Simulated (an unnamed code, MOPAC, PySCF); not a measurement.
Ligand exchange on a metal centre used in film growth or etching (Ti CH3-Br). All species are isolated molecules in the gas phase. One relaxed conformer stands for each flexible species; it need not be the lowest.

Quantity: redistribution energy (mixed species minus the weighted end members), in kcal/mol. The restricted reference of [Ti(CH3)(Br)3] is unstable towards unrestricted orbitals. Semi-empirical values (MOPAC) are differences of heats of formation.

Level 1: frozen-core MP2/def2-TZVPP // PBE-D3(BJ)/def2-SVP (unnamed code)
Level 2: PBE/6-31G* (LANL2DZ on Ti) // PBE-D3(BJ)/def2-SVP (PySCF)
Level 3: HF/STO-3G // PBE-D3(BJ)/def2-SVP (PySCF)
Level 4: PM7 // PBE-D3(BJ)/def2-SVP (MOPAC)

```
species                                     level 1  level 2  level 3  level 4
------------------------------------------  -------  -------  -------  -------
3 of 4 CH3 replaced by Br: [Ti(CH3)(Br)3]     -3.57    -5.08     0.79    -0.44
2 of 4 CH3 replaced by Br: [Ti(CH3)2(Br)2]    -5.61    -6.32     0.62    -0.80
1 of 4 CH3 replaced by Br: [Ti(CH3)3(Br)]     -4.13    -4.29     0.02    -0.24
```
